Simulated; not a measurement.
Mt0.5-, configuration [Rn] 5f14 6d8 7s1.5 (fractional occupations, a model configuration). Calculated with a radial shooting solver on a logarithmic mesh with Libxc functionals: Dirac Kohn-Sham, PBE, spin-unpolarised, spherical densities, point nucleus; open shells are shared between the two j in proportion to 2j + 1.

Normalised radial functions P(r) = r R(r) (large component), r in bohr:

r,5f7/2,6d5/2
0.0007405,0.0000,0.0000
0.000869,0.0000,0.0000
0.001012,0.0000,0.0000
0.001187,0.0000,0.0000
0.001393,0.0000,0.0000
0.001622,0.0000,0.0000
0.001903,0.0000,0.0001
0.002233,0.0000,0.0001
0.0026,0.0000,0.0002
0.003051,0.0000,0.0002
0.003552,0.0000,0.0004
0.004168,0.0000,0.0006
0.004892,0.0000,0.0009
0.005695,0.0000,0.0013
0.006683,0.0001,0.0020
0.007842,0.0002,0.0031
0.00913,0.0003,0.0046
0.01071,0.0005,0.0069
0.01257,0.0009,0.0102
0.01464,0.0016,0.0148
0.01718,0.0028,0.0214
0.02016,0.0048,0.0306
0.02347,0.0081,0.0423
0.02754,0.0137,0.0580
0.03232,0.0228,0.0776
0.03762,0.0364,0.0993
0.04415,0.0583,0.1240
0.05181,0.0912,0.1476
0.06031,0.1358,0.1647
0.07078,0.2002,0.1707
0.0824,0.2795,0.1584
0.09669,0.3806,0.1205
0.1135,0.4927,0.0547
0.1321,0.5955,-0.0286
0.155,0.6770,-0.1234
0.1819,0.7013,-0.2008
0.2118,0.6432,-0.2318
0.2485,0.4755,-0.1978
0.2916,0.1971,-0.0911
0.3395,-0.1465,0.0575
0.3984,-0.5395,0.2187
0.4676,-0.8951,0.3272
0.5443,-1.1359,0.3377
0.6388,-1.2470,0.2349
0.7496,-1.2102,0.0365
0.8727,-1.0680,-0.1960
1.024,-0.8545,-0.4326
1.202,-0.6253,-0.6151
1.399,-0.4284,-0.7154
1.642,-0.2636,-0.7419
1.911,-0.1525,-0.7052
2.243,-0.0779,-0.6231
2.632,-0.0357,-0.5186
3.064,-0.0152,-0.4149
3.596,-0.0054,-0.3129
4.22,-0.0016,-0.2254
4.912,-0.0004,-0.1585
5.765,-0.0001,-0.1048
6.765,0.0000,-0.0659
7.876,0.0000,-0.0402
9.242,0.0000,-0.0223

5f7/2: eigenvalue -42.011 eV, 1 radial node at r = 0.319 bohr, <r> = 0.788 bohr, 90 % of the charge inside 1.20 bohr. 6d5/2: eigenvalue -0.824 eV, 3 radial nodes at r = 0.126, 0.321, 0.768 bohr, <r> = 2.22 bohr, 90 % of the charge inside 3.56 bohr.

Timing: the calculation behind this needed 0.32 s (wall time) on one thread (processor not recorded).
